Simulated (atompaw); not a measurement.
Varying the PAW (atompaw) potential for selenium (Se)

Base potential:

| Property | Result |
| --- | --- |
| Element | selenium |
| Generator | atompaw 4.2.0.5 |
| Type | PAW |
| Functional | PBE |
| Relativity | scalar-relativistic |
| Frozen core | [Ar] |
| Valence charge | 16 |
| Reference configuration | 3d10 4s2 4p3.5 (charge +0.5) |
| Partial waves | 4s (bound): rc 1.75 bohr; 4s channel at -0.05 Ry: rc 1.65 bohr; 4p (bound): rc 1.75 bohr; 4p channel at 2.55 Ry: rc 1.75 bohr; 3d (bound): rc 1.35 bohr; 3d channel at -2.5 Ry: rc 1.35 bohr |
| Local potential | troulliermartins scheme with l = 3 at 0 Ry, radius 1.50 bohr |
| Core correction | smooth core density matched at 0.95 bohr |
| Augmentation charge | besselshape compensation charge, radius 1.40 bohr; PAW radius 1.75 bohr; waves and projectors: custom rrkj gramschmidtortho |

Cutoffs, loose and tight: the cutoffs (Ry, on a coarse ladder) from which the occupation-weighted sum of valence levels, in a spherical-Bessel basis at the reference potential, stays within 10 and 1 mRy of its value at 400 Ry. They see the waves, projectors and local potential, not the compensation charge or the core. A dash means not determined.

A true bound ghost makes a file unfit for plane-wave use even where its test errors are small: the radial tests pick states by their node count and pass the ghost by.

| change | outcome | cutoff, loose | cutoff, tight | bound ghosts |
| --- | --- | --- | --- | --- |
| base | generated | 70 Ry | 110 Ry | none |
| local potential troulliermartins scheme with l = 3 at 0 Ry, radius 0.74 bohr | failed: atompaw: The overlap operator has at least one negative eigenvalue! | – | – | – |
| local potential troulliermartins scheme with l = 3 at 0 Ry, radius 0.90 bohr | failed: atompaw: The overlap operator has at least one negative eigenvalue! | – | – | – |
| local potential troulliermartins scheme with l = 3 at 0 Ry, radius 1.04 bohr | failed: atompaw: The overlap operator has at least one negative eigenvalue! | – | – | – |
| local potential troulliermartins scheme with l = 3 at 0 Ry, radius 1.14 bohr | generated | 70 Ry | 110 Ry | s |
| local potential troulliermartins scheme with l = 3 at 0 Ry, radius 1.30 bohr | generated | 70 Ry | 110 Ry | s |
| local potential troulliermartins scheme with l = 3 at 0 Ry, radius 1.38 bohr | generated | 70 Ry | 110 Ry | s |
| local potential troulliermartins scheme with l = 3 at 0 Ry, radius 1.52 bohr | generated | 70 Ry | 110 Ry | none |
| local potential troulliermartins scheme with l = 3 at 0 Ry, radius 1.64 bohr | generated | 70 Ry | 110 Ry | none |

Reading the sweep of the r_vloc (base included, trends over the rows without a ghost): Bound ghosts are found at 1.14, 1.3, 1.38 bohr. The generation fails at 0.74, 0.9, 1.04 bohr.

Run times: 9 timed runs behind this (3 unconverged or failed) lasted 1.6 to 2 s of wall time each (median 2 s), on one thread (processor not recorded).
